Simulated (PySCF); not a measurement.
# Orbital energies and ionisation energy

Compound: CH6AsFGe.
Geometry (PBE0-D3(BJ)/def2-SVP, Å), atoms numbered from 1 in this order:
```
atom  x, y, z in Å
F1    -1.0015   -1.6760    1.0777
C2    -1.2701   -0.8349    0.0211
Ge3   -0.2425    0.8383    0.2466
As4    2.1212    0.3541    0.4570
H5    -2.3540   -0.6294   -0.0118
H6    -0.9859   -1.3329   -0.9214
H7    -0.7181    1.5471    1.5289
H8    -0.4913    1.7577   -0.9671
H9     1.7969   -0.9271    1.2192
H10    2.1304   -0.3828   -0.8807
```

Level: CAM-B3LYP/def2-SVPD (PySCF). Frontier orbitals with their largest atomic shares (Löwdin; up to four atoms above 4 %):

```tsv
orbital	ε (eV)	main atoms
HOMO−3	-10.90	Ge3 32 %, H8 19 %, H7 17 %, As4 13 %
HOMO−2	-10.33	As4 30 %, F1 18 %, Ge3 17 %, C2 15 %
HOMO−1	-9.98	Ge3 27 %, As4 22 %, C2 11 %, H7 10 %
HOMO	-8.67	?
LUMO	0.65	Ge3 32 %, As4 30 %, H8 9 %, H7 8 %
LUMO+1	0.92	As4 38 %, Ge3 23 %, H10 12 %, H9 8 %
LUMO+2	1.19	As4 34 %, Ge3 22 %, H9 10 %, C2 9 %
```

What vertical ionisation energy does ΔSCF give, and how far is −ε(HOMO) from it?

ΔSCF: 9.55 eV (921 kJ/mol; threshold wavelength 130 nm); ⟨S²⟩ of the doublet left behind is 0.759, against 0.75 for a pure doublet. −ε(HOMO) is 8.67 eV, 0.88 eV below it. For the exact functional −ε(HOMO) would equal the first vertical ionisation energy; CAM-B3LYP (range-separated hybrid) falls short of its own ΔSCF value by 9 %. Holes in the HOMO−1 and HOMO−2 were tried too where these lie within 1.2 eV of the HOMO; the lowest converged state counts.

On which atoms does the HOMO lie?

As4 (arsenic bonded to Ge and 2 H) 57 %, Ge3 (germanium bonded to As, C and 2 H) 16 %, C2 (sp3 C–F carbon) 10 %, H10 (hydrogen on arsenic) 6 %, so more than half of it is on one atom. The HOMO−1 lies 1.31 eV lower.

With α = 80.0 au, estimate the like-pair dispersion coefficient by London's formula C6 = (3/4)α²I.

I = 0.3508 Eh, so C6 ≈ 1680 au, a rough estimate.

Shift the occupied levels rigidly so that −ε(HOMO) equals the ΔSCF value. What binding energies result?

The shift is +0.88 eV: HOMO 9.55, HOMO−1 10.86, HOMO−2 11.21, HOMO−3 11.78 eV. A rigid shift is only a rough guide to the deeper ionisations.

One conformer (not necessarily the lowest) at the PBE0-D3(BJ)/def2-SVP geometry, without solvent, vibrations or thermal averaging. The calculation is non-relativistic, for germanium and arsenic too.

The run behind these numbers computed excited states and ΔSCF ions as well. Rough CPU time on one thread of a shared machine: about 40 s.

Timing: the TDDFT CAM-B3LYP/def2-SVPD run behind this (10 atoms in its input) took 44 s of wall time on one thread (processor not recorded).
